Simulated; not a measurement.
Cn I, 112 electrons, occupied as [Rn] 5f14 6d10 7s2 (a chosen configuration; the ground configuration is not known). Method: non-relativistic Kohn-Sham, exchange-only B88, spin-polarised, spherical densities, point nucleus; relativity is left out, which matters for an element this heavy; computed with a radial shooting solver on a logarithmic mesh with Libxc functionals.

Radial electron density D(r) = 4 pi r^2 rho(r):

r (bohr),D(r) (e/bohr)
0.001004,10.32
0.001178,13.66
0.001382,17.98
0.001622,23.46
0.001903,30.34
0.002233,38.81
0.002642,49.58
0.0031,61.64
0.003638,75.32
0.00427,90.18
0.005011,105.5
0.00588,120.1
0.0069,132.7
0.008162,142.1
0.009579,146.4
0.01124,146.0
0.01319,142.4
0.01548,138.5
0.01817,138.6
0.02132,146.3
0.02522,164.0
0.02959,186.5
0.03473,206.7
0.04075,216.1
0.04782,211.5
0.05612,198.9
0.06586,191.6
0.07791,199.5
0.09143,215.2
0.1073,219.4
0.1259,200.8
0.1478,173.1
0.1734,162.2
0.2035,171.6
0.2407,172.4
0.2825,140.8
0.3315,95.20
0.389,70.86
0.4565,73.88
0.5357,78.71
0.6286,67.06
0.7436,45.39
0.8727,30.41
1.024,23.77
1.202,20.12
1.41,15.72
1.655,10.74
1.942,6.592
2.297,3.735
2.696,2.175
3.164,1.291
3.713,0.7628
4.357,0.4274
5.113,0.2160
6,0.09435
7.098,0.03244
8.329,0.009377
9.775,0.002097
11.47,0.0003481

D(r) has 5 maxima, at r = 0.0102, 0.0417, 0.102, 0.224, 0.523 bohr, and minima at 0.0168, 0.0664, 0.171, 0.408 bohr, inside which lie 1.87, 11.39, 31.71, 61.95 electrons.

Time and hardware: the calculation behind this took 0.53 s on one thread (processor not recorded).
